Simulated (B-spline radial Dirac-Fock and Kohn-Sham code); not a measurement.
**Ac⁶⁴⁺: eigenvalues, ΔSCF and the reference**

System: Ac⁶⁴⁺, 1s2 2s2 2p6 3s2 3p6 3d7.

The density-functional columns are spherical, spin-unpolarised Dirac-Kohn-Sham results without Breit or QED terms: −ε is minus the orbital energy of the initial state and ΔSCF the difference of two total energies. The reference in the last column comes from Dirac-Fock ΔSCF + Breit + QED. All numbers are from a radial B-spline solver, in eV; a selection of levels is shown. The Kohn-Sham columns are given as differences from the reference. For the 1s level of heavy atoms much of the gap between ΔSCF and the reference is the Breit and QED part, -654.6 eV here; for other levels the error of the functional can be larger.

```
level  LDA −ε − DF  LDA ΔSCF − DF  Dirac-Fock
   1s       -128.1         +651.6    111256.9
   2s       -210.9          -26.0     24225.0
2p1/2       -143.0          +86.3     23486.8
2p3/2       -175.2          +15.0     20244.5
   3s       -114.8          -37.7      8998.3
3p1/2        -84.5           -2.2      8682.3
3p3/2        -87.7          -13.4      7875.5
   3d        -78.5           +6.2      7332.1
```

Values without a named source are computed, but for edge energies of neutral atoms, which are taken from tables.
